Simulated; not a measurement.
Family: H-ended C [110] rods of face-fused adamantane cages. Gas-phase values, no solvent. Each species was relaxed from one start; no search for lower structures was made at this level. Strings in code marks are SMILES.

Calculation: PBE-D3(BJ)/def2-SVP.

| species | vertical ionisation energy (Delta-SCF) (eV) | HOMO–LUMO gap (eV) | HOMO (eV) |
|---|---|---|---|
| C10H16 rod of 1 cage `C1C2CC3CC1CC(C2)C3` | 8.95 | 6.91 | -6.50 |
| C14H20 rod of 2 cages `C1C2CC3C4CC5CC(C14)C(C2)C3C5` | 8.44 | 6.58 | -6.18 |
| C18H24 rod of 3 cages `C1C2C3CC4CC2C2C5CC6CC(C15)C3C2(C4)C6` | [?] | [?] | -5.96 |
| C22H28 rod of 4 cages `C1C2CC3C4CC56CC7CC8C9CC(C2)(C(C14)C85)C3C6C9C7` | 7.76 | 6.24 | [?] |
| C30H36 rod of 6 cages `C1C2CC3C4CC56CC78CC9CC%10C%11CC%12%13CC(C2)(C(C14)C5C%12C%107)C3C6C%13C8C%11C9` | [?] | 6.08 | -5.58 |
| C38H44 rod of 8 cages | 7.06 | 5.97 | -5.45 |
| C46H52 rod of 10 cages | 6.86 | [?] | -5.37 |

**Question.** Complete the blanks.

**Answer.** 
- C18H24 rod of 3 cages `C1C2C3CC4CC2C2C5CC6CC(C15)C3C2(C4)C6`, vertical ionisation energy (Delta-SCF) (eV): 8.05
- C18H24 rod of 3 cages `C1C2C3CC4CC2C2C5CC6CC(C15)C3C2(C4)C6`, HOMO–LUMO gap (eV): 6.35
- C22H28 rod of 4 cages `C1C2CC3C4CC56CC7CC8C9CC(C2)(C(C14)C85)C3C6C9C7`, HOMO (eV): -5.80
- C30H36 rod of 6 cages `C1C2CC3C4CC56CC78CC9CC%10C%11CC%12%13CC(C2)(C(C14)C5C%12C%107)C3C6C%13C8C%11C9`, vertical ionisation energy (Delta-SCF) (eV): 7.34
- C46H52 rod of 10 cages, HOMO–LUMO gap (eV): 5.88
